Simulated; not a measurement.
Reactions of BClH2, SMILES `BCl`.

Gas-phase electronic energies from the program, PBE0-D4/def2-TZVP geometries. CCSD(T)/CBS is the MP2 limit (def2-TZVPP, def2-QZVPP) plus CCSD(T) − MP2 in def2-TZVPP, frozen cores. This one scheme is used for every species. One conformer a species, not always the lowest.

```
                                                       reaction  MP2/CBS(def2) (kcal/mol)  CCSD(T)/CBS(def2) (kcal/mol)
              `BCl` + `C[O][AlH][NH2]` → `B[NH][AlH][O]C` + HCl                      -6.4                          -7.1
            `BCl` + `N=C(N)[SiH2]Cl` → `N=C(N)BCl` + `[SiH3]Cl`                      -3.5                          -3.9
      `BCl` + `[OH][Al]([Cl])[Cl]` → `B[O][Al]([Cl])[Cl]` + HCl                      -8.9                          -9.7
                 `BCl` + `ClC1C[SiH2]1` → `ClBC1C[SiH2]1` + HCl                     -32.9                         -31.4
`BCl` + `CC(C)(C)N[Si](F)(F)F` → `F[Si](F)(F)BCl` + `CC(C)(C)N`                      26.1                          24.7
```

Largest T1 diagnostic: 0.014, for `N=C(N)BCl`.

Wall times of runs on species here: CCSD(T)/def2-TZVPP single point (14 runs), 0.25 s to 10 min each. They ran on 2 to 5 threads of various AMD EPYC, Arm Neoverse and Intel Xeon processors (where recorded), plus one NVIDIA H100 GPU for 2 of the runs. Some shared hosts and GPUs; development build.
